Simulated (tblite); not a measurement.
C6H8FN.
Numbering: `[CH2:1]=[CH:2][CH2:3][C@H:4]([F:5])[CH2:6][C:7]#[N:8]` (hydrogens: H9, H10 on C1; H11 on C2; H12, H13 on C3; H14 on C4; H15, H16 on C6)

Computed with GFN2-xTB (tblite), gas phase: Langevin dynamics at 600 K from the optimised GFN2-xTB geometry, time step 0.5 fs, friction 0.01 fs⁻¹, 2000 steps.

Start geometry:
```
atom  x, y, z in Å
C1     -2.743   -0.167    0.161
C2     -1.714    0.185   -0.586
C3     -0.338   -0.390   -0.446
C4      0.693    0.695   -0.132
F5      0.799    1.554   -1.208
C6      2.089    0.113    0.131
C7      2.098   -0.683    1.330
N8      2.095   -1.314    2.283
H9     -2.654   -0.915    0.932
H10    -3.718    0.269    0.028
H11    -1.818    0.939   -1.355
H12    -0.049   -0.875   -1.384
H13    -0.314   -1.132    0.355
H14     0.364    1.311    0.715
H15     2.809    0.929    0.240
H16     2.392   -0.509   -0.716
```

The statistics below take the 31 frames saved every 25 fs from 250 to 1000 fs; their kinetic temperature (all 3N coordinates) averages 619 K.

Q: Give the mean, spread and extremes of the bond lengths.

A: 
```
  bond  start (Å)  mean (Å)  standard deviation (Å)  shortest (Å)  longest (Å)
 C1=C2      1.319     1.324                   0.038         1.249        1.405
 C2–C3      1.498     1.505                   0.037         1.448        1.589
 C3–C4      1.529     1.537                   0.051         1.459        1.656
 C4–F5      1.381     1.394                   0.053         1.285        1.503
 C4–C6      1.535     1.548                   0.053         1.461        1.678
 C6–C7      1.439     1.446                   0.051         1.343        1.596
 C7≡N8      1.143     1.145                   0.021         1.104        1.190
 C1–H9      1.078     1.085                   0.026         1.005        1.133
C1–H10      1.076     1.087                   0.042         1.008        1.161
C2–H11      1.082     1.095                   0.048         1.009        1.209
C3–H12      1.094     1.102                   0.037         1.015        1.185
C3–H13      1.091     1.102                   0.060         0.997        1.262
C4–H14      1.098     1.110                   0.051         1.030        1.192
C6–H15      1.094     1.104                   0.046         1.013        1.195
C6–H16      1.094     1.108                   0.044         1.031        1.214
```

Q: How far does each atom move about its mean position (frames aligned on the start, all atoms weighted alike), and what rms force does it feel?

A: 
| atom | rms displacement (Å) | rms force (eV/Å) |
| --- | --- | --- |
| C1 | 0.39 | 3.05 |
| C2 | 0.51 | 3.31 |
| C3 | 0.19 | 3.08 |
| C4 | 0.34 | 3.15 |
| F5 | 0.80 | 1.56 |
| C6 | 0.13 | 2.90 |
| C7 | 0.32 | 3.45 |
| N8 | 0.55 | 2.69 |
| H9 | 1.32 | 1.10 |
| H10 | 0.47 | 1.47 |
| H11 | 1.51 | 1.58 |
| H12 | 0.47 | 1.23 |
| H13 | 0.45 | 1.85 |
| H14 | 0.76 | 1.54 |
| H15 | 0.32 | 1.53 |
| H16 | 0.36 | 1.43 |

The displacements run from 0.13 to 1.51 Å, the largest at H11.

Q: Follow the torsions C1–C2–C3–C4, C2–C3–C4–F5 and C3–C4–C6–C7 through every second one of these frames.

A: 
```json
{"t (fs)": "250", "C1–C2–C3–C4 (°)": "-37", "C2–C3–C4–F5 (°)": "-66", "C3–C4–C6–C7 (°)": "-82"}
{"t (fs)": "300", "C1–C2–C3–C4 (°)": "-13", "C2–C3–C4–F5 (°)": "-63", "C3–C4–C6–C7 (°)": "-66"}
{"t (fs)": "350", "C1–C2–C3–C4 (°)": "10", "C2–C3–C4–F5 (°)": "-80", "C3–C4–C6–C7 (°)": "-94"}
{"t (fs)": "400", "C1–C2–C3–C4 (°)": "20", "C2–C3–C4–F5 (°)": "-84", "C3–C4–C6–C7 (°)": "-104"}
{"t (fs)": "450", "C1–C2–C3–C4 (°)": "-18", "C2–C3–C4–F5 (°)": "-72", "C3–C4–C6–C7 (°)": "-103"}
{"t (fs)": "500", "C1–C2–C3–C4 (°)": "-61", "C2–C3–C4–F5 (°)": "-60", "C3–C4–C6–C7 (°)": "-87"}
{"t (fs)": "550", "C1–C2–C3–C4 (°)": "-92", "C2–C3–C4–F5 (°)": "-72", "C3–C4–C6–C7 (°)": "-95"}
{"t (fs)": "600", "C1–C2–C3–C4 (°)": "-118", "C2–C3–C4–F5 (°)": "-66", "C3–C4–C6–C7 (°)": "-72"}
{"t (fs)": "650", "C1–C2–C3–C4 (°)": "-117", "C2–C3–C4–F5 (°)": "-93", "C3–C4–C6–C7 (°)": "-62"}
{"t (fs)": "700", "C1–C2–C3–C4 (°)": "-144", "C2–C3–C4–F5 (°)": "-101", "C3–C4–C6–C7 (°)": "-31"}
{"t (fs)": "750", "C1–C2–C3–C4 (°)": "-152", "C2–C3–C4–F5 (°)": "-130", "C3–C4–C6–C7 (°)": "-17"}
{"t (fs)": "800", "C1–C2–C3–C4 (°)": "-157", "C2–C3–C4–F5 (°)": "-145", "C3–C4–C6–C7 (°)": "-42"}
{"t (fs)": "850", "C1–C2–C3–C4 (°)": "171", "C2–C3–C4–F5 (°)": "-124", "C3–C4–C6–C7 (°)": "-59"}
{"t (fs)": "900", "C1–C2–C3–C4 (°)": "153", "C2–C3–C4–F5 (°)": "-120", "C3–C4–C6–C7 (°)": "-58"}
{"t (fs)": "950", "C1–C2–C3–C4 (°)": "112", "C2–C3–C4–F5 (°)": "-144", "C3–C4–C6–C7 (°)": "-70"}
{"t (fs)": "1000", "C1–C2–C3–C4 (°)": "91", "C2–C3–C4–F5 (°)": "-157", "C3–C4–C6–C7 (°)": "-60"}
```

Largest departure from the start value over all these frames: C1–C2–C3–C4 148° (start -121°), C2–C3–C4–F5 91° (start -66°), C3–C4–C6–C7 49° (start -66°).

Q: How widely does the potential energy scatter, against a harmonic estimate?

A: Mean 1.19 eV above the start, standard deviation 0.341 eV, range 0.72 to 2.41 eV. For 42 classical harmonic modes at 600 K the canonical values are 42kT/2 = 1.09 eV and kT·√(42/2) = 0.237 eV.

The run is classical and short, so these are rough statistics of one trajectory.

What follows is the cost of the whole dynamics run. The run took 11 s wall on Intel Xeon Platinum 8488C, one thread (shared host), and the process peaked at 0.18 GiB of memory.
